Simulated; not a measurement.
Values are calculated unless marked as measured or tabulated.
Question: Coulomb parameter of the 5d shell of the gold ion Au+ in the model configuration [Xe] 4f14 5d9 6s1, as a second difference U = [E(n + 1) + E(n - 1) - 2 E(n)] / (1)^2 with all orbitals relaxed. "Bare": the charge of the atom changes with n. "Screened": the 6s shell takes up the change at fixed total charge, which measures U(5d,5d) + U(6s,6s) - 2 U(5d,6s). Code: a radial shooting solver on a logarithmic mesh with Libxc functionals. Model: Dirac Kohn-Sham, PBE, spin-unpolarised, spherical densities, finite nucleus; open shells are shared between the two j in proportion to 2j + 1; Fermi nuclear charge, rms radius 5.4371 fm. Estimate both.

Answer: U(bare) = 11.586 eV, U(screened by 6s) = 1.257 eV.

Run times: 5 timed runs behind this needed 0.14 to 0.16 s of wall time each (median 0.15 s), on one thread (processor not recorded).
